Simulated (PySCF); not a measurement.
Si(I)2(Me)(OH) (CH4I2OSi), SMILES I[Si](O)(C)I.

The structure is a stationary point at B3LYP-D3(BJ)/def2-SVP. The structure was generated by enumeration, and PubChem lists no compound with its InChIKey, so it may never have been made. The def2 effective core potentials stand for the cores of I; spin–orbit coupling is left out. Other conformers were not sampled.

Two levels are set side by side: PBE/def2-TZVP (PySCF) and PBE0/def2-TZVP (PySCF). Same geometry, gas phase. Differences are taken from unrounded values.

| quantity | PBE |
|---|---|
| orbital gap (eV) | 4.35 |
| highest occupied level (eV) | -6.33 |
| lowest empty level (eV) | -1.98 |
| dipole moment (D) | 0.99 |
| mean polarisability (bohr³) | 108.8 |

Problem. These are the PBE values. What does PBE0 give? (An estimate is asked for; the answer gives what the named calculation found.)

Solution. 
```json
[
 {"quantity": "orbital gap (eV)", "PBE0": "6.28", "PBE minus PBE0": "-1.93"},
 {"quantity": "highest occupied level (eV)", "PBE0": "-7.46", "PBE minus PBE0": "1.13"},
 {"quantity": "lowest empty level (eV)", "PBE0": "-1.18", "PBE minus PBE0": "-0.80"},
 {"quantity": "dipole moment (D)", "PBE0": "0.96", "PBE minus PBE0": "0.03"},
 {"quantity": "mean polarisability (bohr³)", "PBE0": "104.9", "PBE minus PBE0": "3.9"}
]
```

Without exact exchange PBE keeps part of each electron's self-repulsion, which lifts occupied levels and narrows the gap. Loosely held outer electrons make PBE densities more polarisable. Differences between two approximate levels are no errors against the true value.

Rough cost on one machine, each run with all the roots and properties that it gave: PBE0 against PBE within a factor of 2.
